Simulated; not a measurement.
Values are calculated unless marked as measured or tabulated.
Kinetic energies: the exact non-interacting value of the Kohn-Sham orbitals and orbital-free approximations, as 100 (|E| - |E exact|)/|E exact|, negative where the magnitude is too small. Species: Mn [Ar] 3d5 4s2; Eu [Xe] 4f7 6s2; Cs [Xe] 6s1; Rn [Rn]. Code: a radial shooting solver on a logarithmic mesh with Libxc functionals. Model: non-relativistic Kohn-Sham, LDA (Slater exchange, Perdew-Wang correlation), spin-polarised, spherical densities, point nucleus. Every spin shell is full or empty, so the densities are truly spherical. Functionals are evaluated on that one density, not self-consistently.

| functional | Mn | Eu | Cs | Rn |
|---|---|---|---|---|
| exact (hartree) | 1147.21 | 10415.5 | 7546.74 | 21854.7 |
| Thomas-Fermi | -6.64 | -5.02 | -5.17 | -4.50 |
| von Weizsacker | -47.37 | -61.54 | -59.76 | -65.48 |
| TF + vW/9 | -0.79 | -0.74 | -0.70 | -0.66 |
| TF + vW/5 | +3.89 | +2.67 | +2.88 | +2.41 |
| LC94 | -0.04 | -0.02 | +0.04 | +0.03 |
| APBEK | +0.07 | +0.02 | +0.09 | +0.06 |
| revAPBEK | +0.34 | +0.18 | +0.25 | +0.19 |
| Thakkar | -0.41 | -0.73 | -0.63 | -0.79 |
| Pearson | -1.35 | -0.93 | -0.92 | -0.80 |
| LKT | +25.35 | +17.45 | +18.44 | +15.48 |
| PG1 | +20.20 | +13.64 | +14.46 | +12.06 |
| DePristo-Kress | -0.11 | -0.21 | -0.14 | -0.19 |
| Ernzerhof | -0.35 | -0.50 | -0.44 | -0.46 |

Cost: 4 timed runs behind this took 0.18 to 0.4 s of wall time each, on one thread (processor not recorded).
